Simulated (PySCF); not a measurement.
**Si2GeH9N**

Si2GeH9N is a small molecule, neutral, singlet. The structure, one conformer, was relaxed in the gas phase by PBE0-D3(BJ)/def2-SVP. No frequency run checks that it is a minimum.

SMILES: [SiH3][N]([SiH3])[GeH3]

| atom | x (Å) | y (Å) | z (Å) |
| --- | --- | --- | --- |
| Si1 | 1.575 | -0.709 | 0.411 |
| N2 | 0.009 | -0.084 | -0.063 |
| Si3 | -1.473 | -0.872 | 0.438 |
| Ge4 | -0.087 | 1.579 | -0.889 |
| H5 | 1.508 | -2.199 | 0.480 |
| H6 | 2.593 | -0.289 | -0.600 |
| H7 | 2.027 | -0.201 | 1.746 |
| H8 | -2.529 | -0.639 | -0.593 |
| H9 | -1.995 | -0.357 | 1.745 |
| H10 | -1.217 | -2.336 | 0.589 |
| H11 | 1.157 | 1.727 | -1.781 |
| H12 | -1.383 | 1.607 | -1.717 |
| H13 | -0.115 | 2.710 | 0.160 |

Shieldings: GIAO PBE0/pcSseg-2. Shifts are against computed references at the same level: H TMS (σ 31.24 ppm), Si TMS (σ 341.3 ppm). Core levels by delta-SCF with SCAN, pcX-2 on the ionised atom and pcseg-1 elsewhere, spin-free X2C (2p3/2 is the spin-free 2p value less a third of a first-order spin-orbit splitting); from the vacuum level, for chosen atoms.

Q: Give the shieldings and core levels atom by atom.

A: 
```csv
atoms,bonded to,σ (ppm),δ (ppm),core level (eV)
Si1 Si3,1 N + 3 H,381.0,-39.7,2p3/2 106.98
N2,1 Ge + 2 Si,267.5,-,1s 403.74
Ge4,1 N + 3 H,1440.9,-,-
H5 H6 H7,1 Si,26.38,4.86,-
H8 H9 H10,1 Si,26.38,4.86,-
H11 H12 H13,1 Ge,26.38,4.86,-
```

Values are those of this one static structure, with the three H of a rotating XH3 group averaged; atoms that internal rotation interchanges would show their mean in an NMR spectrum.

Q: By CAM-B3LYP/def2-SVPD (TDDFT singlets, Tamm-Dancoff triplets, ionisation by delta-SCF), where does absorption start, and what does vertical ionisation take?

A: The lowest singlet lies at 6.03 eV (f 0.001), the strongest of the first 6 at 7.07 eV (f 0.039), the lowest triplet at 5.65 eV; vertical ionisation takes 9.30 eV.

Shieldings and excitations lack spin-orbit coupling, which matters at and next to atoms heavier than Zn.

The 3 runs behind this took 110 s in all, one thread each of Arm Neoverse V1 on a shared host, launched as `OMP_NUM_THREADS=1 python cluster_run.py task.json out`.
